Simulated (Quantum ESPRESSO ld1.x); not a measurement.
These are the eigenvalues of the occupied orbitals of an atom or ion with whole-number occupations (eV). Calculated with ld1.x of Quantum ESPRESSO 7.5: scalar-relativistic Kohn-Sham, BLYP, spin-unpolarised, spherical densities, point nucleus.

orbital  eigenvalue
1s          -143020
2s         -27645.9
2p         -22160.9
3s         -7169.60
3p         -5677.97
3d         -4560.99
4s         -1921.44
4p         -1436.77
4d         -1011.27
4f         -580.889
5s         -451.919
5p         -296.638
5d         -151.014
6s         -74.7680
6p         -39.5034
5f         -19.5261

Which element is it, and in what charge state? The configuration may be excited.

Answer. Z = 100, fermium, charge +2: Fm2+ in [Rn] 5f12. The list shows which subshells hold electrons but not how many an open one holds; the 1s level, -5255.9 hartree, gives Z - s = 102.5 by -(Z - s)^2/2, which with screening and relativity narrows Z to a few neighbours, and the depths of the outer levels then fix element, charge and occupations together.

Run time: the run behind this took 0.8 s of wall time on one thread of Intel Xeon at 2.6 GHz. The host was shared with other jobs.
